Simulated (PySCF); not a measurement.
## Bonding in SiPh2Me2

Species: SiPh2Me2, C14H16Si.
Structure used (PBE0-D3(BJ)/def2-SVP), in Å, numbered top down from 1:
```xyz
31
C14H16Si angstrom
Si    -0.946   -0.006   -0.657
C     -0.949   -0.005    1.228
C     -0.533    1.136    1.933
C     -0.502    1.155    3.326
C     -0.890    0.026    4.047
C     -1.306   -1.118    3.368
C     -1.334   -1.130    1.973
H     -0.218    2.030    1.385
H     -0.174    2.055    3.853
H     -0.867    0.037    5.139
H     -1.612   -2.006    3.927
H     -1.665   -2.037    1.459
C      0.846    0.006   -1.250
C      1.913   -0.256   -0.377
C      3.231   -0.271   -0.834
C      3.507   -0.022   -2.177
C      2.461    0.242   -3.061
C      1.147    0.256   -2.599
H      1.710   -0.449    0.680
H      4.047   -0.478   -0.137
H      4.539   -0.032   -2.537
H      2.672    0.440   -4.116
H      0.340    0.467   -3.308
C     -1.820    1.533   -1.297
H     -1.884    1.523   -2.397
H     -1.284    2.448   -1.002
H     -2.845    1.592   -0.899
C     -1.805   -1.546   -1.310
H     -2.852   -1.600   -0.972
H     -1.285   -2.461   -0.984
H     -1.802   -1.540   -2.411
```

Bond orders from the PBE0/pcSseg-1 density (PySCF). One conformer (not necessarily the lowest) at the PBE0-D3(BJ)/def2-SVP geometry, without solvent, vibrations or thermal averaging.

**Question.** Set the Mayer orders of the bonds between heavy atoms beside their lengths.

**Answer.** 
```json
{"bond": "Si1–C2", "length (Å)": "1.885", "Mayer order": "0.811"}
{"bond": "Si1–C13", "length (Å)": "1.888", "Mayer order": "0.790"}
{"bond": "Si1–C24", "length (Å)": "1.882", "Mayer order": "0.992"}
{"bond": "Si1–C28", "length (Å)": "1.880", "Mayer order": "1.001"}
{"bond": "C2–C3", "length (Å)": "1.405", "Mayer order": "1.419"}
{"bond": "C2–C7", "length (Å)": "1.403", "Mayer order": "1.432"}
{"bond": "C3–C4", "length (Å)": "1.393", "Mayer order": "1.450"}
{"bond": "C4–C5", "length (Å)": "1.395", "Mayer order": "1.419"}
{"bond": "C5–C6", "length (Å)": "1.393", "Mayer order": "1.429"}
{"bond": "C6–C7", "length (Å)": "1.395", "Mayer order": "1.439"}
{"bond": "C13–C14", "length (Å)": "1.403", "Mayer order": "1.436"}
{"bond": "C13–C18", "length (Å)": "1.404", "Mayer order": "1.416"}
{"bond": "C14–C15", "length (Å)": "1.395", "Mayer order": "1.440"}
{"bond": "C15–C16", "length (Å)": "1.394", "Mayer order": "1.427"}
{"bond": "C16–C17", "length (Å)": "1.395", "Mayer order": "1.421"}
{"bond": "C17–C18", "length (Å)": "1.393", "Mayer order": "1.452"}
```

By pair of heavy elements: C–Si: lowest Si1–C13 (0.790, 1.888 Å), highest Si1–C28 (1.001, 1.880 Å). C–C: lowest C13–C18, C2–C3 and C4–C5 (1.416, 1.404 Å), highest C17–C18 and C3–C4 (1.452, 1.393 Å). Bonds named together lie within 0.004.

**Question.** And the bonds to hydrogen?

**Answer.** C–H: 0.94 to 0.97 (16 bonds).

**Question.** Sum the orders of all bonds at each heavy atom with more than one neighbour.

**Answer.** Si1 3.594, C2 3.662, C3 3.831, C4 3.833, C5 3.813, C6 3.833, C7 3.838, C13 3.642, C14 3.843, C15 3.833, C16 3.814, C17 3.837, C18 3.835, C24 3.837, C28 3.838. Orders between atoms that aren't bonded are not in these sums.

For a closed shell the Mayer order of atoms A and B is Σ (PS)μν (PS)νμ over the basis functions μ on A and ν on B, with P the density and S the overlap matrix.

The run behind these numbers computed NMR shieldings as well. On 2 threads, Intel Xeon 6975P-C (x86_64), on a shared host, this took 86 s wall, 3.3 min CPU (with the writing of density and orbital grids) and 2.6 GiB of memory at its peak.
